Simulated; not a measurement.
All-electron atom: Es in [Rn] 5f11 7s2. Calculated with a radial shooting solver on a logarithmic mesh with Libxc functionals: Dirac Kohn-Sham, exchange-only PBE, spin-unpolarised, spherical densities, finite nucleus; open shells fill j = l - 1/2 first; Fermi nuclear charge, rms radius 5.85 fm (estimated from 0.836 A^(1/3) + 0.57 fm). Some entries of the table are withheld. Estimate them.

orbital,occ.,eigenvalue (eV),<r> (bohr)
1s1/2,2,-138587.3,0.01220
2s1/2,2,-26631.61,0.05032
2p1/2,2,-25784.92,0.04025
2p3/2,4,-20235.78,0.05148
3s1/2,2,-6874.515,0.1315
3p1/2,2,-6478.744,0.1229
3p3/2,4,-5175.779,0.1430
3d3/2,4,-4550.538,0.1227
3d5/2,6,-4298.198,0.1285
4s1/2,2,-1821.508,0.2839
4p1/2,2,-1637.280,0.2809
4p3/2,4,-1285.208,0.3193
4d3/2,4,-993.4195,0.3133
4d5/2,6,-930.5565,0.3243
4f5/2,6,-546.0414,0.3076
4f7/2,8,-528.6948,0.3129
5s1/2,2,-414.8206,0.5787
5p1/2,2,(1),0.5964
5p3/2,4,(2),0.6775
5d3/2,4,(3),0.7428
5d5/2,6,(4),0.7708
6s1/2,2,-56.4668,1.282
6p1/2,2,-34.1393,1.434
6p3/2,4,-20.4874,1.727
5f5/2,6,-4.2510,1.148
7s1/2,2,-3.4283,4.009
5f7/2,5,-2.4837,1.205

Answer. 
(1) 5p1/2 eigenvalue (eV): -339.0544
(2) 5p3/2 eigenvalue (eV): -248.7003
(3) 5d3/2 eigenvalue (eV): -137.6001
(4) 5d5/2 eigenvalue (eV): -124.2063

Timing: the run behind this took 3.6 s (wall time) on one thread (processor not recorded).
